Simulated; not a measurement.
**Relaxing a trial structure of C3H10AlN**

The starting geometry of this gas-phase singlet was optimised with GFN2-xTB.

| atom | x (Å) | y (Å) | z (Å) |
| --- | --- | --- | --- |
| C | 1.6331 | -0.6857 | -0.7391 |
| C | -0.6210 | -2.1315 | 1.5702 |
| C | -0.3372 | 1.2281 | 1.3250 |
| Al | 0.2323 | -0.5741 | 0.6738 |
| N | -1.0739 | 0.8698 | 0.0391 |
| H | 1.2560 | -1.0988 | -1.6809 |
| H | 2.0765 | 0.2862 | -0.9801 |
| H | 2.4565 | -1.3392 | -0.4354 |
| H | -1.4211 | -2.5919 | 0.9831 |
| H | 0.1107 | -2.9226 | 1.7612 |
| H | -1.0593 | -1.8647 | 2.5367 |
| H | 0.0165 | 2.2627 | 1.2939 |
| H | -1.0708 | 1.1723 | 2.1365 |
| H | -2.0394 | 1.1922 | 0.0258 |
| H | -0.5998 | 1.3377 | -0.7286 |

Q: Predict what it relaxes into with B3LYP/def2-SVP.

A: It keeps its bonds.

The energy falls by 0.14 eV over 14 steps:

```tsv
step	E − E(last) (eV)
1	0.140
2	0.061
4	0.030
5	0.017
7	0.007
8	0.002
10	0.000
11	0.000
13	0.000
14	0.000
```

Final geometry (Å):

```xyz
15

C     1.6388   -0.7178   -0.7171
C    -0.6766   -2.1170    1.4312
C    -0.2132    1.2470    1.3449
Al    0.2186   -0.5443    0.6428
N    -1.1229    0.9216    0.1500
H     1.3566   -1.4175   -1.5238
H     1.9019    0.2440   -1.1911
H     2.5694   -1.1144   -0.2720
H    -1.0020   -2.8379    0.6603
H     0.0059   -2.6672    2.1041
H    -1.5646   -1.8522    2.0316
H     0.3860    2.1428    1.1334
H    -0.8171    1.4138    2.2470
H    -2.1153    0.8872    0.3824
H    -1.0063    1.5527   -0.6425
```

No frequencies were run, so the end isn't proven a minimum. Run with an electronic-structure code, 85 s on 2 threads of Intel(R) Xeon(R) Processor @ 2.50GHz (Skylake/Cascade Lake) (shared host).
